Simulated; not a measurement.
Effect of the nuclear size on neutral livermorium, [Rn] 5f14 6d10 7s2 7p4. Calculated with a radial shooting solver on a logarithmic mesh with Libxc functionals: Dirac Kohn-Sham, PBE, spin-unpolarised, spherical densities, finite nucleus; open shells are shared between the two j in proportion to 2j + 1; Fermi nuclear charge, rms radius 6.12 fm. The rms radius is varied about that value; shifts are against it.

| rms radius (fm) | total energy shift (eV) | density at nucleus (e/bohr^3) | 1s1/2 shift (meV) | 2s1/2 shift (meV) | 6s1/2 shift (meV) | 6p1/2 shift (meV) | 7s1/2 shift (meV) | 7p1/2 shift (meV) | 7p3/2 shift (meV) |
|---|---|---|---|---|---|---|---|---|---|
| 5.1185 | -1270 | 6.068e+07 | -440000 | -98800 | -548 | -93.9 | -85.1 | -8.38 | 3.80 |
| 5.792 | -417 | 5.347e+07 | -145000 | -32500 | -180 | -31.0 | -27.9 | -2.77 | 1.25 |
| 6.1226 | 0 | 5.052e+07 | 0.000 | 0.000 | 0.000 | 0.000 | 0.000 | 0.000 | 0.000 |
| 6.7104 | 740 | 4.599e+07 | 257000 | 57500 | 319 | 55.3 | 49.5 | 4.94 | -2.23 |
| 7.1328 | 1270 | 4.32e+07 | 442000 | 98800 | 547 | 95.2 | 84.9 | 8.50 | -3.84 |

Slopes of the eigenvalues against <r^2> in GHz/fm^2, as finite differences over the two radii next to the reference (eigenvalue slopes, not the field-shift constants of lines): 1s1/2 8460000, 2s1/2 1900000, 6s1/2 10500, 6p1/2 1820, 7s1/2 1630, 7p1/2 162, 7p3/2 -73.4.

Timing: 5 timed runs behind this took 0.18 to 0.19 s of wall time each (median 0.18 s), on one thread (processor not recorded).
